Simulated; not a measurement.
Kinetic energies: the exact non-interacting value of the Kohn-Sham orbitals and orbital-free approximations, in hartree. Species: Hg+ [Xe] 4f14 5d10 6s1; Hs+ [Rn] 5f14 6d5 7s2; Cs4+ [Kr] 4d10 5s2 5p3. Method: non-relativistic Kohn-Sham, r2SCAN, spin-polarised, spherical densities, point nucleus; meta-GGA in the generalised Kohn-Sham scheme; computed with a radial shooting solver on a logarithmic mesh with Libxc functionals. Every spin shell is full or empty, so the densities are truly spherical. Functionals are evaluated on that one density, not self-consistently.

| functional | Hg+ | Hs+ | Cs4+ |
|---|---|---|---|
| exact | 18408.7 | 37553.0 | 7550.30 |
| Thomas-Fermi | 17559 | 35986 | 7160.4 |
| von Weizsacker | 6520.1 | 12017 | 3045.7 |
| TF + vW | 24079 | 48003 | 10206 |
| TF + vW/9 | 18284 | 37321 | 7498.9 |
| TF + vW/5 | 18863 | 38389 | 7769.6 |
| LC94 | 18413 | 37572 | 7554.6 |
| APBEK | 18418 | 37576 | 7558.2 |
| revAPBEK | 18443 | 37620 | 7571.0 |
| Perdew 92 | 18285 | 37324 | 7499.5 |
| Thakkar | 18266 | 37236 | 7503.9 |
| Pearson | 18255 | 37275 | 7482.1 |
| LKT | 21340 | 42900 | 8949.1 |
| PG1 | 20694 | 41710 | 8647.6 |
| DePristo-Kress | 18373 | 37482 | 7541.5 |
| Ernzerhof | 18322 | 37388 | 7518.8 |

Run times: 3 timed runs behind this took 0.29 to 0.51 s of wall time each, on one thread (processor not recorded).
